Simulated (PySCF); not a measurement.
Simulated outer-valence photoelectron spectrum of `Brc1ccno1`. Method: EOM-IP-CCSD/aug-cc-pVDZ in PySCF, restricted Hartree–Fock reference, 14 core orbitals frozen, non-relativistic, gas phase, PBE0-D3(BJ)/def2-SVP geometry.

Each root has a Gaussian of 0.6 eV full width with its one-hole share as area; cross sections and vibrations are left out, and the highest printed point is 100.

(ionisation energy (eV), intensity): (8.8, 0), (9.0, 2), (9.2, 9), (9.4, 29), (9.6, 49), (9.8, 45), (10.0, 23), (10.2, 6), (10.4, 2), (10.6, 10), (10.8, 39), (11.0, 85), (11.2, 100), (11.4, 70), (11.6, 47), (11.8, 56), (12.0, 68), (12.2, 70), (12.4, 57), (12.6, 32), (12.8, 10), (13.0, 2), (13.2, 1), (13.4, 6), (13.6, 21), (13.8, 45), (14.0, 57), (14.2, 55), (14.4, 57), (14.6, 49), (14.8, 26), (15.0, 8), (15.2, 3), (15.4, 10), (15.6, 30), (15.8, 50), (16.0, 44), (16.2, 21), (16.4, 5), (16.6, 1)

Task: Where are the maxima, and how many lines lie under the curve?

Result: 6 maxima, at 9.7, 11.2, 12.1, 14.0, 14.4 and 15.9 eV, from 8 lines. At this width some lines have no maximum of their own.

Task: List the lines with their holes.

Result: 
```
E (eV)  leading hole (HF orbital)  area  Koopmans (eV)
  9.67                       HOMO  0.95           9.95
 11.12                     HOMO-2  0.95          12.15
 11.19                     HOMO-1  0.94          12.05
 11.91                     HOMO-4  0.95          13.67
 12.34                     HOMO-3  0.94          13.12
 13.94                     HOMO-5  0.95          15.47
 14.50                     HOMO-6  0.95          16.17
 15.86                     HOMO-7  0.95          17.37
```

The widest gap, 1.60 eV, lies between 12.34 and 13.94 eV. Only orbitals with −ε under 21 eV, eight at most, were ionised, so the high end of the curve may lack lines.

Timing: the PySCF run behind this (8 atoms in its input) needed 5.1 min (wall time) on one thread of Intel Xeon 6975P-C, with a peak memory of 3 GiB. The host was shared with other jobs, which can slow a run.
